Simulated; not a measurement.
A geometry optimisation was started from the structure below. Mo(O)F4 (intended: SMILES [O]=[Mo]([F])([F])([F])[F]), all coordinates scaled by 0.88.

```xyz
6

Mo     0.0694    -0.0402     0.0632
O      1.0248    -0.5915     0.9549
F     -0.9757     0.5617    -0.9057
F      0.0664     1.3920     0.7014
F      0.9038    -0.2893    -1.2407
F     -1.0887    -1.0327     0.4270
```
Charge 0, spin multiplicity 1.

Question: Describe the outcome of relaxing it with PBE0/def2-TZVP with def2 ECPs, restricted.

Answer: After 7 energy evaluations the energy has fallen by 13.03 eV and the intended bonds are there. The end point (C3v): minimum.

Final geometry:
Bonds (Å): Mo1–O2 1.668, Mo1–F3 1.904, Mo1–F4 1.807, Mo1–F5 1.807, Mo1–F6 1.807; angles (°): O2–Mo1–F3 180.0, O2–Mo1–F4 94.2, O2–Mo1–F5 94.2, O2–Mo1–F6 94.2, F3–Mo1–F4 85.8, F3–Mo1–F5 85.8, F3–Mo1–F6 85.8, F4–Mo1–F5 119.5, F4–Mo1–F6 119.5, F5–Mo1–F6 119.4.

Another start of this set ends 0.86 eV lower at this level (same bonds; that end against this one: F–Mo 1.83 against 1.81/1.90 Å; sorted bond angles differing by up to 75°; C4v). Bonds are judged by distance (1.2 times the sum of covalent radii, 1.32 for bridging hydrogen, 1.5 where pieces are held stiffly; atoms across a flat four-ring of two O, N, S or halogen bridges, and doubly bridged s-block atoms, are not joined).
